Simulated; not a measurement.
Ionisation ladder of beryllium, from Be to Be3+. Each ion is in the ground configuration listed by NIST, and IE = E(next ion) - E(this ion), with E = 0 for the bare nucleus. All-electron calculation, scalar-relativistic Kohn-Sham, r2SCAN, spin-polarised, spherical densities, finite nucleus; open shells are filled with parallel spins first; meta-GGA in the generalised Kohn-Sham scheme; Fermi nuclear charge, rms radius 2.519 fm. Program: a radial shooting solver on a logarithmic mesh with Libxc functionals.

species  configuration  E (hartree)  IE, Delta-SCF (eV)  -e(HOMO) (eV)   HOMO  <r> HOMO (bohr)  IE, NIST (eV)    kind  error (eV)
Be            [He] 2s2    -14.65204               8.792          5.747     2s             2.62          9.323    exp.      -0.531
Be+           [He] 2s1    -14.32894              18.194         14.621  2s up             2.26         18.211    exp.      -0.018
Be2+              [He]    -13.66034              153.97         134.55     1s            0.415         153.90  theory        +0.1
Be3+               1s1     -8.00191              217.74         195.27  1s up            0.376         217.72  theory        0.0

Reference values: NIST Atomic Spectra Database (exp. = measured, semi-emp. = semi-empirical, theory = theoretical value adopted there). The ionisation energy per charge of the ion left behind rises most, in proportion, at Be2+ ([He]), from 9.097 to 51.325 eV.

Time and hardware: 4 timed runs behind this needed 0.02 to 3 s of wall time each, on one thread (processor not recorded).
